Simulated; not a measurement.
All-electron atom: Hg in [Xe] 4f14 5d9.5 6s2 6d0.5 (fractional occupations, a model configuration). Calculated with a radial shooting solver on a logarithmic mesh with Libxc functionals: scalar-relativistic Kohn-Sham, SCAN, spin-unpolarised, spherical densities, finite nucleus; meta-GGA in the generalised Kohn-Sham scheme; Fermi nuclear charge, rms radius 5.4648 fm.

Unscreened Slater integrals over Kohn-Sham orbitals (eV).

integral       value
F0(6d,6d)     1.4213
F2(6d,6d)    0.78791
F4(6d,6d)    0.52520
F0(6d,6s)     1.7854
G2(6d,6s)  0.0058786
F0(6d,5d)     1.7870
F2(6d,5d)   0.033766
F4(6d,5d)  0.0037731
G0(6d,5d)  0.0017156
G2(6d,5d)  0.0018526
G4(6d,5d)  0.0014168
F0(6d,5p)     1.7877
F2(6d,5p)   0.017612
G1(6d,5p)  0.0027399
G3(6d,5p)  0.0018021
F0(6s,6s)     9.7276
F0(6s,5d)     11.554
G2(6s,5d)     2.6591
F0(6s,5p)     12.141
G1(6s,5p)    0.82589
F0(5d,5d)     16.876
F2(5d,5d)     8.6376
F4(5d,5d)     5.6917
F0(5d,5p)     19.410
F2(5d,5p)     9.5159
G1(5d,5p)     11.427
G3(5d,5p)     7.0646
F0(5p,5p)     23.609
F2(5p,5p)     12.729

Derived for the open shells (J is the average intra-shell exchange parameter used in DFT+U). 5d: Racah B = F2/49 - 5 F4/441 = 0.1117 eV, C = 35 F4/441 = 0.4517 eV, C/B = 4.04, F4/F2 = 0.659, J = (F2 + F4)/14 = 1.024 eV. 6d: Racah B = F2/49 - 5 F4/441 = 0.01013 eV, C = 35 F4/441 = 0.04168 eV, C/B = 4.12, F4/F2 = 0.667, J = (F2 + F4)/14 = 0.09379 eV.

The run behind this needed 0.17 s of wall time on one thread of Intel Xeon Platinum 8375C. The host was shared with other jobs, which can slow a run.
